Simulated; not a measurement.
Two isomers of C3H7FOSi: A = `C=C[Si](C)(O)F`, B = `C[Si]1(F)CCO1`.

Program: an electronic-structure code. Geometries: PBE0-D4/def2-TZVP. ΔE: electronic, gas phase. CBS: MP2 limit from def2 TZ/QZ plus the TZ coupled-cluster correction, frozen cores. Functionals use def2-TZVPP. B3LYP here is the variant with VWN-RPA as its local correlation; programs differ in this. One conformer a species, not always the lowest.

A:

Z-matrix (Å, degrees):
```
Si
C 1 1.853
O 1 1.638 2 110.9
C 1 1.845 2 114.6 3 121.6
F 1 1.605 2 106.0 3 -118.8
C 2 1.331 1 122.9 3 -17.9
H 2 1.089 1 119.1 3 163.0
H 3 0.958 1 117.7 2 -56.5
H 4 1.092 1 110.5 2 177.1
H 4 1.092 1 110.5 2 -63.0
H 4 1.092 1 110.8 2 57.0
H 6 1.087 2 121.6 1 0.5
H 6 1.087 2 122.4 1 -179.3
```

B:

```xyz
13

C    -1.430   -0.838    1.238
Si    0.092   -0.661    0.210
F     0.679   -2.134    0.009
C     0.202    0.423   -1.302
C     1.263    1.153   -0.450
O     1.228    0.393    0.788
H    -2.143   -1.521    0.770
H    -1.916    0.129    1.383
H    -1.172   -1.242    2.221
H     0.590   -0.033   -2.211
H    -0.670    1.030   -1.543
H     1.010    2.194   -0.240
H     2.268    1.107   -0.875
```

Problem. Which is lower in electronic energy at CCSD(T)/CBS, and by how much? (Best estimate.)

Solution. The calculation gave: A, by 10.5 kcal/mol.

Problem. Give E(B) − E(A) in kcal/mol with PBE-D4, B2PLYP, CCSD(T)/def2-TZVPP, CCSD/def2-TZVPP, B3LYP-D4, HF/def2-TZVPP, MP2/def2-TZVPP. (Estimate.)

Solution. Computed: PBE-D4 6.6, B2PLYP 10.5, CCSD(T)/def2-TZVPP 9.9, CCSD/def2-TZVPP 9.9, B3LYP-D4 11.4, HF/def2-TZVPP 13.5, MP2/def2-TZVPP 8.8. None reverses the order clearly.

Largest T1 diagnostic: 0.011.

From PBE to PBE0 (25 % exact exchange), in def2-TZVPP and without D4, E(B) − E(A) moves by −0.8 kcal/mol. In def2-TZVPP, CCSD(T) changes the Hartree–Fock value by −3.7 kcal/mol (the triples alone add −0.1 kcal/mol) and MP2 changes it by −4.8 kcal/mol.

Wall-clock times of runs on species here (13 atoms): PBE-D4/def2-TZVPP single point (2 runs), 1.6 to 2 s each; PBE0-D4/def2-TZVPP single point (2 runs), 1.4 to 2.2 s each; B3LYP-D4/def2-TZVPP single point (2 runs), 1.8 to 2 s each; CCSD(T)/def2-TZVPP single point (2 runs), 4.2 to 6 s each; PBE0-D4/def2-TZVP relaxation (2 runs), 12 to 16 s each. They ran on one NVIDIA H100 GPU, with 2 threads of AMD EPYC 7R13. The hosts and some GPUs were shared with other jobs. The program was a development build.
